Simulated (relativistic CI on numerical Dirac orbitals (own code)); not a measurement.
Computed by Dirac-Coulomb-Breit CI, orbitals from a KLI potential per configuration, QED by a radiative potential, unscaled Slater integrals (own radial code, finite nucleus).

The strongest absorption lines from the ground level of an ion, among the configurations computed and to levels below about 812 eV (vacuum wavelength in nm, gf): 1.9348 (0.4), 1.9506 (6.3), 1.9583 (3.7), 1.9877 (6.4), 2.2802 (0.28), 2.2964 (0.42), 2.3576 (0.3), 2.7384 (0.47).

Problem. Which ion is it?
A. Rf⁶³⁺
B. Lv⁷⁵⁺
C. Lv⁷⁷⁺
D. Ds⁶⁹⁺

Solution. B. Lv⁷⁵⁺ has 41 electrons and the ground level 4s²4p⁶4d⁵ ²D5/2; the strongest line goes to 4s²4p⁶4d⁴4f ²F°7/2. The pattern of lines fixes the number of electrons, and along that sequence the line energies rise steadily with the charge (about as its square where n changes within one kind of shell, about linearly where n is kept but much faster in heavy ions where fine structure, which grows about as Z⁴, sets the gap, and irregularly where shells cross), which fixes Z. Configurations outside the model, such as inner-shell arrays, can give stronger lines. At this charge energies of transitions that change n are usually good to better than 1 %, and those within a shell (Δn = 0) to a few per cent.

LS names give the leading component of a level, which can be under half, so a name can repeat, a term be missing and a line seem to break the LS rules.

The calculation behind this needed 1 s of wall time on one thread of Arm Neoverse V2. The host was shared with other jobs.
